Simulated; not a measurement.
`N#[C][SnH]([Cl])[Cl]` + CH₃OH → `C[O][SnH]([Cl])[Cl]` + `C#N` at 400 K and 1 bar (ligand exchange at the Sn–C bond).

Program: an electronic-structure code. Geometries: PBE0-D4/def2-TZVP. ΔE: electronic, gas phase. CBS: MP2 limit from def2 TZ/QZ plus the TZ coupled-cluster correction, frozen cores. This one scheme is used for every species. Elements past krypton have def2 core potentials. For Sn outer-core shells are correlated without core-valence functions, which leaves a few kJ/mol of doubt a bond. One conformer a species, not always the lowest.

| species | CCSD(T)/CBS energy (Eh) | H − E (kJ/mol) | S (J/(mol·K)) |
| --- | --- | --- | --- |
| `N#[C][SnH]([Cl])[Cl]` | -1227.00257 | 77.1 | 401.2 |
| CH₃OH | -115.61712 | 151.2 | 252.6 |
| `C[O][SnH]([Cl])[Cl]` | -1249.30688 | 170.1 | 427.3 |
| `C#N` | -93.32098 | 56.1 | 211.9 |

H − E and S are ideal-gas, rigid-rotor, harmonic terms from PBE0-D4/def2-TZVP, for one conformer and one mirror image of each species. 1 Eh = 2625.50 kJ/mol, R = 8.31446 J/(mol·K).

By hand: ΔE, ΔH, ΔS and ΔG.

ΔE = (-1249.30688) + (-93.32098) − (-1227.00257) − (-115.61712) = -0.00817 Eh = -21.5 kJ/mol. Δ(H − E) = 170.1 + 56.1 − 77.1 − 151.2 = -2.1, so ΔH = -23.6 kJ/mol. ΔS = 427.3 + 211.9 − 401.2 − 252.6 = -14.6 J/(mol·K). ΔG = -23.6 − 400 × (-14.6)/1000 = -17.8 kJ/mol.

By hand: the equilibrium constant, and the temperature at which ΔG would vanish if ΔH and ΔS stayed fixed.

log₁₀ K = −ΔG/(RT ln 10) = 2.3. ΔG = 0 at ΔH/ΔS = 1616 K, though so small a ΔS makes that figure unsure.

The number of gas molecules stays the same, so ΔS is small and ΔH decides. A doubt of 5 kJ/mol in ΔE shifts log₁₀ K by 0.7 here. Other conformers and mirror images would add mixing entropy, several J/(mol·K) or more a flexible species. Modes under 60 cm⁻¹, often nearly free rotors, make the harmonic entropy too high. These are equilibria of isolated gas molecules and say nothing of rates. Largest T1 diagnostic: 0.014 (customary marks: 0.02 for closed shells, 0.045 for open ones).

Wall times of runs on species here (3 to 9 atoms): PBE0-D4/def2-TZVP relaxation (4 runs), 1.3 to 42 s each; PBE0-D4/def2-TZVP vibrational analysis (4 runs), 3.6 s to 3.1 min each. They ran on 2 to 4 threads of Arm Neoverse V1 (where recorded). Some hosts were shared with other jobs. The program was a development build.
